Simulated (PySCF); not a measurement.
Several orderings of computed values.

All species are isolated and taken at one optimised geometry, non-relativistic unless stated. Electronic properties by PySCF.

Dipoles, sizes and rotational constants follow the conformer. The torsions of the flexible species, by atom-mapped SMILES:
- `[CH3:1][C@@H:2]([CH2:3][F:4])[C@@:5]([CH3:6])([F:7])[CH2:8][F:9]`: C1–C2–C3–F4 65°, C1–C2–C5–C6 -49°, C2–C5–C8–F9 -36°
- `[CH2:1]=[C:2]([CH3:3])[O:4][Si:5]([CH3:6])([CH3:7])[CH3:8]`: C1–C2–O4–Si5 5°, C2–O4–Si5–C6 60°
- `[CH3:1][CH:2]([CH3:3])[S:4](=[O:5])(=[O:6])[OH:7]`: C1–C2–S4–O5 -173°, H–O7–S4–C2 -124°
- `[CH3:1][CH2:2][CH2:3][C@@H:4]([CH2:5][F:6])[CH:7]([F:8])[F:9]`: C1–C2–C3–C4 173°, C2–C3–C4–C5 68°, C3–C4–C5–F6 -177°, C3–C4–C7–F8 64°
- `[CH3:1][C:2]#[C:3][Si@@H:4]([O:5][SiH3:6])[Si@@H:7]([CH3:8])[PH2:9]`: C3–Si4–O5–Si6 71°, C3–Si4–Si7–C8 68°, H–P9–Si7–Si4 -50°, H–P9–Si7–Si4 43°
- `[CH3:1][CH:2]([CH3:3])[C@H:4]([CH3:5])[C:6]([F:7])([F:8])[F:9]`: C1–C2–C4–C5 -78°, C2–C4–C6–F7 -53°
- `[CH2:1]=[C:2]1[CH2:3][C@@H:4]([Cl:5])[C@H:6]1[O:7][CH3:8]`: C4–C6–O7–C8 -82°
- `[O+:1]#[C:2][CH2:3][c:4]1[cH:5][cH:6][n:7][cH:8][cH:9]1`: C2–C3–C4–C5 91°
- `[CH3:1][CH2:2][CH:3]/[CH:4]=[CH:5]\[CH:6]([F:7])[F:8]`: C1–C2–C3–C4 -128°, C2–C3–C4–C5 179°, C4–C5–C6–F7 61°
- `[CH3:1][CH2:2][C@H:3]([CH3:4])[CH2:5][C:6]([F:7])([F:8])[F:9]`: C1–C2–C3–C4 -169°, C2–C3–C5–C6 -171°, C3–C5–C6–F7 164°

The conformers of `[SiH3]OCC1CCCC1` aren't listed.

Question: Rank by dipole moment, highest first (PBE0/pcSseg-1 at GFN2-xTB geometries).
A. `C=C(C)O[Si](C)(C)C`
B. `CC#C[Si@H]([Si@H](P)C)O[SiH3]`
C. `CC(C)S(=O)(=O)O`
D. `CCC[C@@H](CF)C(F)F`
E. `C[C@@H](CF)[C@@](C)(F)CF`

Answer: C (3.63 D), B (2.44 D), D (2.22 D), E (0.88 D), A (0.34 D).

Question: Rank by HOMO–LUMO gap, highest first (PBE0/pcSseg-1 at GFN2-xTB geometries).
A. `[SiH3]OCC1CCCC1`
B. `CC(C)[C@H](C)C(F)(F)F`
C. `O(C)[C@H]1C(C[C@H]1Cl)=C`
D. `CC#C[Si@@H](O[SiH3])[Si@@H](C)P`
E. `C=C(C)O[Si](C)(C)C`

Answer: B (10.66 eV), A (8.43 eV), E (7.48 eV), C (7.04 eV), D (6.26 eV).

Question: Rank by HOMO energy, highest first (PBE0/pcSseg-1 at GFN2-xTB geometries).
A. `C1CCC(CO[SiH3])C1`
B. `Cl[C@H]1[C@@H](OC)C(=C)C1`
C. `CCC[C@@H](CF)C(F)F`
D. `CC(C)S(=O)(=O)O`
E. `C=C(C)O[Si](C)(C)C`
F. `[O+]#CCC1=CC=NC=C1`
G. `FC(F)([C@H](C(C)C)C)F`

Answer: E (-6.61 eV), B (-7.38 eV), A (-7.96 eV), D (-8.83 eV), C (-9.02 eV), G (-9.41 eV), F (-11.40 eV).

Question: Rank by smallest rotational constant, lowest first (GFN2-xTB).
A. `CC[C@H](C)CC(F)(F)F`
B. `CC(C)S(=O)(=O)O`
C. `CCC[C@@H](CF)C(F)F`
D. `CC(C)[C@H](C)C(F)(F)F`
E. `C(C)#C[Si@@H](O[SiH3])[Si@H](P)C`
F. `CC[CH]/C=C\C(F)F` [radical]

Answer: E (0.344 GHz), C (0.744 GHz), A (0.816 GHz), F (0.945 GHz), D (1.081 GHz), B (1.749 GHz).

Question: Give the two extremes of that set in cm⁻¹.

Answer: `CC#C[Si@@H](O[SiH3])[Si@@H](C)P`: 0.0115 cm⁻¹; `CC(C)S(=O)(=O)O`: 0.0584 cm⁻¹.

Cost: 11 timed runs behind this (inputs of 15 to 22 atoms) took 16 s to 2.6 min of wall time each (median 59 s), on one thread of various AMD EPYC, Arm Neoverse and Intel Xeon processors (where recorded). Some hosts were shared, so the times are rough.
